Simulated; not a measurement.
Total energies of Me2Te2 (C2H6Te2) from the program at PBE0-D4/def2-TZVP, gas phase (1 Eh = 27.2114 eV = 2625.5 kJ/mol). The reference geometry is relaxed at r2SCAN-D4/def2-SVP.

```json
{"state": "charge 0 singlet", "geometry": "reference", "energy (Eh)": "-615.85699"}
{"state": "charge 1 doublet", "geometry": "reference", "energy (Eh)": "-615.56630"}
{"state": "free C atom (triplet)", "geometry": "–", "energy (Eh)": "-37.80537"}
{"state": "free Te atom (triplet)", "geometry": "–", "energy (Eh)": "-267.99464"}
{"state": "free H atom (doublet)", "geometry": "–", "energy (Eh)": "-0.50104"}
```

In the def2 sets Te takes a core potential; there is no spin–orbit coupling.

(1) Work out the vertical ionisation energy to the doublet.

(2) What is the binding energy per atom against free atoms?

(1) E(charge 1 doublet) − E(charge 0 singlet) = -615.56630 − (-615.85699) = 0.29069 Eh = 7.91 eV. For comparison, −ε of the highest occupied level is 6.12 eV at this level, 1.79 eV less.

(2) Atoms: 2 × (-37.80537) + 2 × (-267.99464) + 6 × (-0.50104) = -614.60626 Eh. Binding: -614.60626 − (-615.85699) = 1.25073 Eh = 34.03 eV, or 3.40 eV for each of 10 atoms (no zero-point energy, no counterpoise term).

Of two timed runs behind this (PBE0-D4/def2-TZVP single point; inputs of 10 atoms), the shorter took 2.3 s of wall time and the longer 11 s, on 4 threads of Arm Neoverse V2. Launch command: `dft run in.yaml --threads 4 --pin off --events-out ev --progress --plain --max-ram 3916MiB`. The hosts were shared with other jobs. The program was a development build.
